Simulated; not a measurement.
`C#[C][Hf]([F])([F])[F]`. The species carries charge 0 and has multiplicity 1. Hf: def2 effective core potential. Geometry: relaxed with PBE0-D4/def2-TZVP.

```xyz
7

C    -2.011   -0.098    0.937
C    -0.912   -0.044    0.425
Hf    1.055    0.051   -0.492
F     1.648    1.851   -0.499
F     0.942   -0.597   -2.268
F     2.256   -1.018    0.509
H    -2.977   -0.145    1.388
```

Q: What is the dipole moment at r2SCAN/def2-TZVPP? (Estimate.)

A: Computed: 1.52 D, with components (-1.37, -0.07, 0.64) D in this frame, pointing from negative to positive charge.

Q: And with PBE, B3LYP, ωB97M-V? (Best estimate.)

A: the program gave: PBE 1.41 D, B3LYP 1.54 D, ωB97M-V 1.41 D.

Q: Give the Mulliken charges with r2SCAN, B3LYP, ωB97M-V in def2-TZVPP. (Best estimate.)

A: The calculation gave: 
```tsv
atom	r2SCAN	B3LYP	ωB97M-V
C1	-0.33	-0.24	-0.32
C2	-0.19	-0.24	-0.18
Hf3	1.31	1.24	1.24
F4	-0.33	-0.33	-0.32
F5	-0.33	-0.33	-0.32
F6	-0.33	-0.33	-0.32
H7	0.21	0.24	0.22
```

B3LYP here is the variant with VWN-RPA as its local correlation; programs differ in this.

Wall times of runs on this molecule (7 atoms): PBE0-D4/def2-TZVPP single point, 2.7 s; B97M-V/def2-TZVPP single point, 10 s; PBE0-D4/def2-TZVP relaxation, 23 s; PBE0-D4/def2-TZVP vibrational analysis, 1.7 min. They ran on 4 threads of Arm Neoverse V1. The hosts were shared with other jobs. The program was a development build.
